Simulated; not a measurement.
The berkelium ion Bk4+, 93 electrons, occupied as [Rn] 5f7. Calculated with a radial shooting solver on a logarithmic mesh with Libxc functionals: non-relativistic Kohn-Sham, TPSS, spin-polarised, spherical densities, point nucleus; open shells are filled with parallel spins first (spin-orbit coupling, left out, can overturn this in heavy ions); meta-GGA in the generalised Kohn-Sham scheme; relativity is left out, which matters for an element this heavy.

Local quantities along the radius. ELF = 1/(1 + alpha^2) is the electron localisation function; alpha = (tau - tau_W)/tau_unif compares the Pauli kinetic energy density with that of the uniform gas (summed over spins); 4 pi r^2 rho is in e/bohr.

| r (bohr) | ELF | alpha | 4 pi r^2 rho |
|---|---|---|---|
| 0.0005185 | 0.999 | 0.02327 | 2.016 |
| 0.0006971 | 0.999 | 0.02438 | 3.521 |
| 0.0009297 | 0.999 | 0.02590 | 5.987 |
| 0.00125 | 0.999 | 0.02816 | 10.17 |
| 0.001667 | 0.999 | 0.03140 | 16.69 |
| 0.002241 | 0.999 | 0.03651 | 26.99 |
| 0.003014 | 0.998 | 0.04472 | 42.01 |
| 0.004019 | 0.997 | 0.05826 | 61.56 |
| 0.005404 | 0.993 | 0.08380 | 85.32 |
| 0.007208 | 0.982 | 0.1338 | 107.8 |
| 0.00969 | 0.942 | 0.2487 | 123.3 |
| 0.01303 | 0.784 | 0.5242 | 125.5 |
| 0.01738 | 0.474 | 1.053 | 118.9 |
| 0.02336 | 0.336 | 1.405 | 121.0 |
| 0.03116 | 0.503 | 0.9941 | 146.1 |
| 0.04189 | 0.697 | 0.6596 | 177.7 |
| 0.05632 | 0.616 | 0.7891 | 176.6 |
| 0.07512 | 0.396 | 1.236 | 157.6 |
| 0.101 | 0.528 | 0.9458 | 170.8 |
| 0.1347 | 0.664 | 0.7112 | 173.5 |
| 0.1811 | 0.380 | 1.277 | 128.7 |
| 0.2435 | 0.511 | 0.9773 | 129.5 |
| 0.3248 | 0.722 | 0.6213 | 123.9 |
| 0.4366 | 0.348 | 1.369 | 61.74 |
| 0.5824 | 0.453 | 1.099 | 45.67 |
| 0.783 | 0.688 | 0.6732 | 40.18 |
| 1.053 | 0.398 | 1.230 | 20.63 |
| 1.404 | 0.495 | 1.010 | 12.00 |
| 1.888 | 0.680 | 0.6853 | 5.893 |
| 2.518 | 0.435 | 1.140 | 1.388 |
| 3.385 | 0.046 | 4.567 | 0.1152 |
| 4.551 | 0.000 | 46.33 | 0.002568 |

On this mesh the ELF has minima near r = 0.023, 0.075, 0.21, 0.50, 1.2 bohr, which separate the shells, and maxima near 0.042 (0.70), 0.13 (0.66), 0.32 (0.72), 0.78 (0.69), 1.9 (0.68).

Run time: the run behind this took 0.24 s (wall time) on one thread (processor not recorded).
